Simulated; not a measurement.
The cation of C₄H₁₃GaO (`C[O+](C)[GaH-]([CH3])[CH3]`) at the neutral geometry.

```yaml
crystal:
  periodic: [false, false, false]
  atoms:
    - {symbol: C, position_ang: [0.939670, -1.368192, -1.263586]}
    - {symbol: O, position_ang: [-0.161066, -0.854492, -0.533205]}
    - {symbol: C, position_ang: [-0.907125, -1.877884, 0.103127]}
    - {symbol: Ga, position_ang: [0.344049, 0.827564, 0.771984]}
    - {symbol: C, position_ang: [-1.487297, 1.259981, 1.404675]}
    - {symbol: C, position_ang: [1.167419, 2.010475, -0.593216]}
    - {symbol: H, position_ang: [0.583822, -2.073568, -2.020455]}
    - {symbol: H, position_ang: [1.646448, -1.869679, -0.593943]}
    - {symbol: H, position_ang: [1.429544, -0.525763, -1.747428]}
    - {symbol: H, position_ang: [-1.748993, -1.403015, 0.602605]}
    - {symbol: H, position_ang: [-0.290519, -2.403124, 0.840298]}
    - {symbol: H, position_ang: [-1.273215, -2.587504, -0.644843]}
    - {symbol: H, position_ang: [1.294323, -0.039784, 1.709081]}
    - {symbol: H, position_ang: [-1.869396, 0.548972, 2.140718]}
    - {symbol: H, position_ang: [-1.484008, 2.245634, 1.879851]}
    - {symbol: H, position_ang: [-2.192131, 1.311288, 0.569864]}
    - {symbol: H, position_ang: [2.167887, 1.691864, -0.894629]}
    - {symbol: H, position_ang: [1.259593, 3.023010, -0.188769]}
    - {symbol: H, position_ang: [0.539295, 2.079915, -1.485932]}
basis:
  gaussian: {orbitals: def2-TZVPP}
total_charge: 1
magnetization: {spin_polarized: true, initial_magnetization: 1}
hamiltonian: {xc: {name: B3LYP}, dispersion: d4}
```

```sh
$ dft run in.yaml --threads 2 --pin off --events-out ev --progress --plain --backend cuda
```

Output, abridged:

```
Functional definition: B3LYP
2041 factors; their error is unknown
mean field evaluation 1: about -58751.7139 eV, gradient 8.2e1 eV
mean field evaluation 2: about -58695.7253 eV, gradient 1.3e2 eV
mean field evaluation 4: about -58779.8717 eV, gradient 8.8e0 eV
mean field evaluation 8: about -58780.2589 eV, gradient 1.8e-1 eV
mean field evaluation 16: about -58780.3701 eV, gradient 1.0e-2 eV
mean field -58780.56508970 eV, -2160.1459241486 hartree, gradient 2.9e-6 eV, S^2 0.759911; 12 other end points of the search recorded, 0 dependent functions left out
reference -58780.56540643 eV, -2160.1459357881 hartree; 38, 37 occupied and 347, 348 virtual orbitals, 2041 factors
Total energy: -58781.15971767 eV, -2160.1677763232 hartree
```

It took 20 s on 2 threads of an AMD EPYC 7R13 on a shared host and a share of an NVIDIA H100 80 GB, with 1 GiB of host memory at the peak.
